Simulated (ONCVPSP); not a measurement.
cerium: ONCV pseudisation with LDA (Perdew-Zunger), scalar-relativistic reference atom.

ONCVPSP 4.0.1 input, shortened (lines: element, Z, core and valence counts, functional; n l f; lmax; l rc ep ncon nbas qcut; lloc lpopt rc5 dvloc0; l nproj debl; icmod fcfact rcfact), LDA (Perdew-Zunger), scalar-relativistic:

```
  Ce 58.00   10    2        3      upf
    1    0    2.00
    2    0    2.00
    2    1    6.00
    3    0    2.00
    3    1    6.00
    3    2   10.00
    4    0    2.00
    4    1    6.00
    4    2   10.00
    5    0    2.00
    4    3    1.00
    5    1    6.00
    3
    0    2.10    0.24    4    7    2.50
    1    2.20    0.00    5    9    5.10
    2    1.85    0.06    5   10    4.60
    3    1.40    0.00    4    8   13.80
    4    5    1.35    1.00
    0    1    2.00
    1    3    3.60
    2    2    0.50
    3    2    1.80
    0    0.00    0.00
```

All-electron outer shells of the reference configuration (LDA (Perdew-Zunger), scalar-relativistic, ld1.x):

```tsv
shell	level (eV)	outermost node (bohr)	outermost maximum (bohr)
4f	-28.98	–	0.71
```

(1) Is a potential produced?

Results:

(1) No. ONCVPSP 4.0.1 stopped with "optimize: ERROR ps0norm > uunorm, code will stop": the continuity conditions at rc already need more norm inside rc than the all-electron wave has, so norm conservation cannot be met. It happened in the s channel.

Run time: the ONCVPSP run behind this lasted 0.23 s of wall time on one thread (processor not recorded).
